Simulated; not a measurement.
The numbers below are computed, except where a source is named.
All-electron atom: Pd II in [Ar] 3d10 4s1 4p6 4d9 5s1 (not the ground configuration).

Level of theory: scalar-relativistic Kohn-Sham, r2SCAN, spin-polarised, spherical densities, finite nucleus; open shells are filled with parallel spins first (spin-orbit coupling, left out, can overturn this in heavy ions); meta-GGA in the generalised Kohn-Sham scheme; Fermi nuclear charge, rms radius 4.5318 fm (a radial shooting solver on a logarithmic mesh with Libxc functionals).

Energy parts (hartree):
part                        energy
total                  -5042.89606
kinetic                 5230.68410
electron-nucleus      -12157.20387
Hartree                 2027.24085
exchange-correlation    -143.61713

Orbitals (lengths in bohr, moments of r in powers of bohr; <r^-3> diverges for s and p1/2):
orbital  occ.  eigenvalue (hartree)  <r^-3>
1s up       1             -890.6259       -
1s down     1             -890.6143       -
2s up       1             -131.1613       -
2s down     1             -131.1437       -
2p up       3             -117.5668    3505
2p down     3             -117.5504    3505
3s up       1             -24.45259       -
3s down     1             -24.43775       -
3p up       3             -19.94715   620.9
3p down     3             -19.92984   620.5
3d up       5             -12.80962   84.08
3d down     5             -12.78671   84.09
4s up       1              -3.92201       -
4s down     0              -3.80766       -
4p up       3              -2.61608   100.8
4p down     3              -2.51244   99.43
4d up       5              -0.74639   8.449
4d down     4              -0.66399   8.191
5s up       1              -0.48928       -
5s down     0              -0.41299       -

The highest occupied level is 5s up at -13.314 eV. The configuration is held as typed, so some empty levels lie below it. Spin moment in Bohr magnetons: 3. The spin density at the nucleus is 256.4 e/bohr^3 (1s 1.9, 2s 0.3, 3s 1.5, 4s 229.1, 5s 23.6). Summed over all electrons, <r^2> = 39.94 bohr^2, which gives a Langevin (diamagnetic) susceptibility term of -31.6 x 10^-6 cm^3/mol. The density falls to 0.001 e/bohr^3 at r = 3.95 bohr. The electron density at the nucleus is 1.357e+05 e/bohr^3 (large components only).

The run behind this took 0.17 s on one thread (processor not recorded).
